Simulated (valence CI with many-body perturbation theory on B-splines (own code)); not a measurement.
# Ac⁷⁶⁺: electric-dipole lines

Method: valence CI with perturbative core correlation (CI+MBPT): three valence electrons over a frozen Dirac-Fock core [Ne], a basis of 11 s, 11 p, 10 d, 8 f, 5 g, 2 h functions for each j, with the one-electron correlation potential Σ1 (screened to all orders), the two-electron term Σ2, the three-electron term Σ3, Breit, model QED; selected single and double excitations, second order for the rest, scaled by the run's own slope (own B-spline code, finite nucleus).

The last digits are not significant, and no measured levels were compared; by estimate large intervals hold to a few tenths of a per cent, small ones and those within an open d or f shell to about a per cent.

Lines 151 to 200 of 579 in falling wavelength, among levels below 5212.6 eV, chosen from the strongest by gf and those to the six lowest levels. Wavelengths and rates use the calculated energies. Electric multipoles are in the length gauge, E1 and E2 with the static RPA response of the core. Weak lines are less certain than strong ones. Lines between different terms over intervals too small for the method are left out, as are lines whose strength nearly cancels. The highest levels of a list are the least certain.

Levels are named by their leading jj configuration (3d3/2^4 stands for four electrons in 3d with j = 3/2), which in mixed levels can hold well under half, so a name can repeat and another be missing. Letters in brackets count levels of one name in rising energy.

```csv
λ vac (nm),Upper,Lower,A (s⁻¹),S (a.u.)
2.604,(3p1/2 3d3/2 3d5/2) J=5/2 [a],(3p1/2 3p3/2 3d3/2) J=5/2 [a],2.56e+11,1.34e-02
2.603,(3p3/2^2 3d5/2) J=5/2 [b],(3p3/2^3) J=3/2,1.39e+12,7.28e-02
2.603,(3p3/2 3d3/2 3d5/2) J=3/2 [b],(3p3/2^2 3d3/2) J=1/2,6.34e+11,2.21e-02
2.603,(3d3/2 3d5/2^2) J=3/2 [a],(3p3/2 3d3/2 3d5/2) J=3/2 [a],5.64e+11,1.96e-02
2.598,(3s^2 3d5/2) J=5/2,(3s^2 3p3/2) J=3/2,7.32e+11,3.80e-02
2.598,(3p1/2 3p3/2 3d5/2) J=3/2 [b],(3s 3p3/2 3d3/2) J=1/2 [a],3.21e+11,1.11e-02
2.596,(3s 3d5/2^2) J=5/2,(3s 3p3/2 3d5/2) J=3/2 [a],1.88e+11,9.73e-03
2.595,(3d3/2 3d5/2^2) J=3/2 [b],(3p3/2 3d3/2 3d5/2) J=5/2 [d],8.30e+11,2.87e-02
2.595,(3d3/2 3d5/2^2) J=7/2 [a],(3p3/2 3d3/2 3d5/2) J=7/2 [a],3.93e+11,2.71e-02
2.595,(3s 3p1/2 3d5/2) J=7/2,(3s 3p1/2 3p3/2) J=5/2,5.45e+11,3.76e-02
2.593,(3s 3d3/2 3d5/2) J=5/2 [a],(3s 3p3/2 3d3/2) J=3/2 [a],5.79e+11,2.99e-02
2.592,(3p1/2 3p3/2 3d5/2) J=5/2 [b],(3p1/2 3p3/2^2) J=3/2,1.03e+12,5.30e-02
2.589,(3p1/2 3d3/2 3d5/2) J=7/2 [b],(3p1/2 3p3/2 3d3/2) J=5/2 [b],5.81e+11,3.98e-02
2.587,(3p3/2 3d5/2^2) J=3/2 [b],(3p3/2^2 3d5/2) J=3/2,1.38e+12,4.71e-02
2.584,(3s 3p3/2 3d5/2) J=7/2 [a],(3s 3p3/2^2) J=5/2,7.96e+11,5.42e-02
2.583,(3d3/2 3d5/2^2) J=11/2,(3p3/2 3d3/2 3d5/2) J=11/2,3.02e+11,3.09e-02
2.580,(3d3/2 3d5/2^2) J=1/2,(3p3/2 3d3/2 3d5/2) J=1/2 [a],5.47e+11,9.26e-03
2.579,(3d3/2 3d5/2^2) J=1/2,(3p3/2 3d3/2 3d5/2) J=3/2 [a],4.76e+11,8.07e-03
2.578,(3p1/2 3d3/2 3d5/2) J=3/2 [b],(3p1/2 3p3/2 3d3/2) J=1/2 [b],3.87e+11,1.31e-02
2.575,(3d3/2 3d5/2^2) J=5/2 [a],(3p3/2 3d3/2 3d5/2) J=5/2 [a],2.45e+11,1.24e-02
2.573,(3s 3p1/2 3d5/2) J=5/2 [a],(3s 3p1/2 3p3/2) J=3/2 [a],6.70e+11,3.38e-02
2.571,(3s 3p3/2 3d5/2) J=3/2 [b],(3s 3p3/2^2) J=1/2,5.85e+11,1.97e-02
2.568,(3p3/2 3d3/2 3d5/2) J=5/2 [c],(3p3/2^2 3d3/2) J=3/2 [a],4.57e+11,2.29e-02
2.568,(3s 3d3/2 3d5/2) J=3/2 [a],(3s 3p3/2 3d3/2) J=1/2 [b],3.73e+11,1.25e-02
2.565,(3s 3d5/2^2) J=5/2,(3s 3p3/2 3d5/2) J=7/2 [a],1.69e+11,8.44e-03
2.563,(3p1/2 3p3/2 3d5/2) J=7/2 [b],(3p1/2 3p3/2^2) J=5/2,8.26e+11,5.49e-02
2.563,(3p1/2 3d5/2^2) J=1/2,(3p1/2 3p3/2 3d5/2) J=3/2 [b],9.85e+11,1.64e-02
2.560,(3d3/2 3d5/2^2) J=3/2 [b],(3p3/2 3d3/2 3d5/2) J=3/2 [c],2.55e+11,8.46e-03
2.554,(3d3/2 3d5/2^2) J=7/2 [b],(3p3/2 3d3/2 3d5/2) J=7/2 [b],5.62e+11,3.70e-02
2.551,(3p1/2 3d5/2^2) J=9/2,(3p1/2 3p3/2 3d5/2) J=9/2,2.76e+11,2.26e-02
2.549,(3p1/2 3d5/2^2) J=7/2,(3p1/2 3p3/2 3d5/2) J=7/2 [a],2.89e+11,1.89e-02
2.546,(3p1/2 3d5/2^2) J=5/2,(3p1/2 3p3/2 3d5/2) J=5/2 [a],7.03e+11,3.43e-02
2.545,(3p1/2 3d5/2^2) J=3/2,(3p1/2 3p3/2 3d5/2) J=3/2 [a],6.97e+11,2.27e-02
2.542,(3p3/2 3d3/2 3d5/2) J=3/2 [b],(3p3/2^2 3d3/2) J=3/2 [a],4.30e+11,1.40e-02
2.539,(3p3/2 3d3/2 3d5/2) J=3/2 [c],(3p3/2^2 3d3/2) J=1/2,2.38e+11,7.71e-03
2.536,(3s 3d5/2^2) J=1/2,(3s 3p3/2 3d5/2) J=1/2,4.93e+11,7.94e-03
2.528,(3s 3p1/2 3d5/2) J=5/2 [b],(3s 3p1/2 3p3/2) J=5/2,1.49e+11,7.12e-03
2.528,(3d3/2 3d5/2^2) J=9/2,(3p3/2 3d3/2 3d5/2) J=9/2 [a],3.51e+11,2.80e-02
2.521,(3d5/2^3) J=9/2,(3p3/2 3d5/2^2) J=11/2,9.85e+10,7.79e-03
2.517,(3s 3d3/2 3d5/2) J=9/2,(3s 3p3/2 3d3/2) J=7/2,7.35e+11,5.78e-02
2.515,(3s 3d5/2^2) J=5/2,(3s 3p3/2 3d5/2) J=5/2 [a],9.34e+11,4.40e-02
2.509,(3d3/2 3d5/2^2) J=5/2 [b],(3p3/2 3d3/2 3d5/2) J=5/2 [b],3.18e+11,1.49e-02
2.505,(3s 3p1/2 3d5/2) J=3/2,(3s 3p1/2 3p3/2) J=5/2,2.58e+10,8.01e-04
2.504,(3s 3d5/2^2) J=3/2,(3s 3p3/2 3d5/2) J=3/2 [a],5.32e+11,1.65e-02
2.489,(3d5/2^3) J=3/2,(3p3/2 3d5/2^2) J=5/2 [a],6.19e+11,1.88e-02
2.474,(3s 3d3/2 3d5/2) J=7/2 [b],(3s 3p3/2 3d3/2) J=7/2,1.33e+11,7.94e-03
2.473,(3s 3d5/2^2) J=9/2,(3s 3p3/2 3d5/2) J=9/2,4.17e+11,3.11e-02
2.451,(3s 3p3/2 3d5/2) J=7/2 [b],(3s 3p3/2^2) J=5/2,4.29e+11,2.50e-02
2.440,(3p3/2 3d5/2^2) J=7/2 [b],(3p3/2^2 3d5/2) J=7/2,5.26e+11,3.02e-02
2.432,(3d5/2^3) J=5/2,(3p3/2 3d5/2^2) J=7/2 [a],2.54e+11,1.08e-02
```

Run time: the run behind this needed 70 s on one thread of Intel Xeon Platinum 8488C (Sapphire Rapids). The host was shared, so the time is rough.
